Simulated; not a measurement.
Reaction: BH3S (SMILES BS) + H+ → BH4S+ (SMILES B[SH2+])
Each species at its own B3LYP-D3(BJ)/def2-TZVP minimum.

Wanted: proton affinity (enthalpy at 298 K, B3LYP-D3(BJ) rigid-rotor harmonic-oscillator terms), positive where energy is released, in kcal/mol. Open shells are spin-unrestricted; no spin-orbit coupling. CBS(X,Y): correlation extrapolated as X^-3, Hartree-Fock from the larger set (Q,5: extrapolated as (X+1)exp(-9√X)). A bracket is a step between two methods taken in the basis named. The functionals are non-relativistic, so their misses hold any scalar relativity. 'core' is core correlation in cc-pwCVTZ (1s frozen past Ne), 'X2C' scalar relativity in cc-pVTZ-DK, both at CCSD(T).

CCSD(T)/CBS(cc-pV(Q+d)Z,cc-pV(5+d)Z) + [CCSDT(Q) - CCSD(T)]/cc-pV(T+d)Z + [CCSDTQ - CCSDT(Q)]/cc-pV(D+d)Z + core + X2C gives 164.5 kcal/mol.

Task: What does PBE/def2-TZVPD give here, and how do the other levels compare?

Result: PBE gives 163.3 kcal/mol, 1.2 kcal/mol below it. Differences of the others: r2SCAN/def2-TZVPD 0.0; B3LYP/def2-TZVPD 0.9; CCSD(T)/CBS(cc-pV(Q+d)Z,cc-pV(5+d)Z) + core + X2C 0.0 kcal/mol. Nearer than PBE: r2SCAN/def2-TZVPD, B3LYP/def2-TZVPD, CCSD(T)/CBS(cc-pV(Q+d)Z,cc-pV(5+d)Z) + core + X2C.
